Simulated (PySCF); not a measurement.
PySCF was given this input:
```python
from pyscf import gto, scf, dft

mol = gto.M(
    atom='''
B     0.172311   -0.199573    0.150337
C    -1.124322   -0.653487   -0.104553
C    -2.458697   -0.922042   -0.512996
H    -3.362510   -1.230435   -0.515695
C     0.590062    1.237285   -0.225076
C     1.140507    2.316534   -0.492307
H     1.546388    3.279315   -0.945218
C     1.080579   -1.216174    0.928647
H     1.323566   -0.865082    1.860919
H     2.200240   -1.441378    0.423365
H     0.605792   -2.247109    1.079550
''',
    basis='6-31g',
    charge=0,
    spin=0,
    verbose=4,
)

mf = dft.RKS(mol)
mf.xc = 'pbe'
mf.kernel()
g = mf.nuc_grad_method()
grad = g.kernel()
```

Q: What does this run give for the total energy, number of basis functions, HOMO-LUMO gap, Mulliken (on the basis functions themselves) charges in atom order, nuclear repulsion energy?

A: 
```json
{
  "total_energy": "-217.8421 Eh",
  "number_of_basis_functions": "64",
  "HOMO-LUMO gap": "2.70 eV",
  "Mulliken (on the basis functions themselves) charges in atom order": "B1 0.15, C2 0.02, C3 -0.16, H4 0.18, C5 -0.03, C6 -0.26, H7 0.23, C8 -0.62, H9 0.19, H10 0.14, H11 0.16",
  "nuclear_repulsion_energy": "155.8940 Eh"
}
```

Q: Roughly what does it cost on one core?

A: roughly 11 core-seconds.
